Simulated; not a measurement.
Ideal-gas functions of Br2H2InN (`[NH2][In]([Br])[Br]`) at 800 K and 1 bar, from a frequency run at PBE0-D4/def2-TZVP.

Molar mass 290.65 g/mol, point group Cs (symmetry number 1), electronic degeneracy 1, moments of inertia 224.087, 707.563, 930.909 u Å². Harmonic wavenumbers (cm⁻¹, unscaled): 63, 98, 105, 236, 270, 287, 429, 631, 803, 1547, 3562, 3670.

Use S(trans) = R[1.5 ln M + 2.5 ln T − 1.1517]; rotational temperatures θ = 24.2544 K / I; S(rot) = R[ln(√π/σ · √(T³/θAθBθC)) + 1.5]; for each mode x = 1.438777 ν̃/T, S = R[x/(eˣ − 1) − ln(1 − e⁻ˣ)] and H = RT x/(eˣ − 1); 1 cm⁻¹ = 0.0119627 kJ/mol; R = 8.31446 J/(mol·K).

Question: By hand: the entropy, in J/(mol·K).

Answer: Translation 200.1. Rotation: θ = 0.1082, 0.0343, 0.0261 K, giving 139.0. Vibration, mode by mode: 26.43, 22.76, 22.19, 15.50, 14.40, 13.90, 10.67, 7.70, 5.95, 2.06, 0.10, 0.09, in all 141.7. Electronic 0.0. Sum 480.8 J/(mol·K).

Question: By hand: H − E and G − E in kJ/mol, counted from the electronic energy.

Answer: Zero-point energy ½ × 11701 × 0.0119627 = 70.0; thermal vibration 46.3; translation, rotation and pV give 4 RT = 26.6. H − E = 142.9 kJ/mol, and G − E = 142.9 − 800 × 480.8/1000 = -241.7 kJ/mol.

Vibration gives 29 % of the entropy, 71.4 J/(mol·K) of it from the modes under 150 cm⁻¹: soft modes count most, and the harmonic formula is weakest for them. The sum counts one conformer and one mirror image; others add a mixing term.

Wall-clock times of runs on this molecule (6 atoms): PBE0-D4/def2-TZVP relaxation, 97 s; PBE0-D4/def2-TZVP vibrational analysis, 7.3 min. They ran on 2 threads (processor not recorded). The program was a development build.
